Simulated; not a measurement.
Pu83+, 11 electrons, occupied as [Ne] 3s1.

Method: non-relativistic Kohn-Sham, LB94 model potential, spin-polarised, spherical densities, point nucleus; open shells are filled with parallel spins first (spin-orbit coupling, left out, can overturn this in heavy ions); relativity is left out, which matters for an element this heavy; computed with a radial shooting solver on a logarithmic mesh with Libxc functionals.

Energy parts (Ry):
kinetic: 34557.7920
electron-nucleus: -70846.8001
Hartree: 2066.1561
(The LB94 potential has no energy functional, so no total or exchange-correlation energy is given.)

Orbitals (lengths in bohr, moments of r in powers of bohr; <r^-3> diverges for s and p1/2; r(max) is where P^2 peaks):
| orbital | occ. | eigenvalue (Ry) | r(max) | <1/r> | <r^-3> |
|---|---|---|---|---|---|
| 1s up | 1 | -8345.968 | 0.01068 | 93.52 | - |
| 1s down | 1 | -8345.437 | 0.01068 | 93.52 | - |
| 2s up | 1 | -1923.161 | 0.05732 | 22.51 | - |
| 2s down | 1 | -1923.320 | 0.05734 | 22.50 | - |
| 2p up | 3 | -1888.869 | 0.04428 | 22.52 | 31030 |
| 2p down | 3 | -1888.904 | 0.04428 | 22.51 | 31010 |
| 3s up | 1 | -825.7007 | 0.1471 | 9.721 | - |
| 3s down | 0 | -827.1789 | 0.1469 | 9.749 | - |

The highest occupied level is 3s up at -11234.2 eV. The configuration is held as typed, so some empty levels lie below it. Summed over all electrons, <r^2> = 0.06004 bohr^2, which gives a Langevin (diamagnetic) susceptibility term of -0.0476 x 10^-6 cm^3/mol. For comparison, the ionisation energy in NIST's Atomic Spectra Database is 12840 eV (theoretical). In exact Kohn-Sham theory the highest level is minus the ionisation energy; the functional's error, spin-orbit coupling or QED terms that a run lacks, the filling of open shells and the uncertainty of a tabulated value can all part the two. The density falls to 0.001 e/bohr^3 at r = 0.42 bohr. The electron density at the nucleus is 5.922e+05 e/bohr^3. The spin density at the nucleus is 8522 e/bohr^3 (1s 26, 2s 35, 3s 8461).

Time and hardware: the run behind this took 0.14 s of wall time on one thread (processor not recorded).
